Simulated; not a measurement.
P3+, configuration [Ne] 3s2.

Calculated with a radial shooting solver on a logarithmic mesh with Libxc functionals: Dirac Kohn-Sham, LDA (Slater exchange, Perdew-Wang correlation), spin-unpolarised, spherical densities, finite nucleus; Fermi nuclear charge, rms radius 3.1889 fm.

Energy parts (Ry):
total: -677.24512
kinetic: 679.27487
electron-nucleus: -1584.74627
Hartree: 269.96521
exchange-correlation: -41.73894

Orbitals (lengths in bohr, moments of r in powers of bohr; r(max) is where P^2 peaks; r(90%) holds 90 % of the orbital's charge):
| orbital | occ. | eigenvalue (Ry) | r(max) | r(90%) |
|---|---|---|---|---|
| 1s1/2 | 2 | -155.5053 | 0.06784 | 0.186 |
| 2s1/2 | 2 | -15.54763 | 0.4196 | 0.818 |
| 2p1/2 | 2 | -12.02880 | 0.3516 | 0.807 |
| 2p3/2 | 4 | -11.96091 | 0.3533 | 0.810 |
| 3s1/2 | 2 | -3.36193 | 1.468 | 2.47 |

The highest occupied level is 3s1/2 at -45.741 eV. The density falls to 0.001 e/bohr^3 at r = 3.07 bohr.

Run time: the run behind this needed 0.06 s on one thread (processor not recorded).
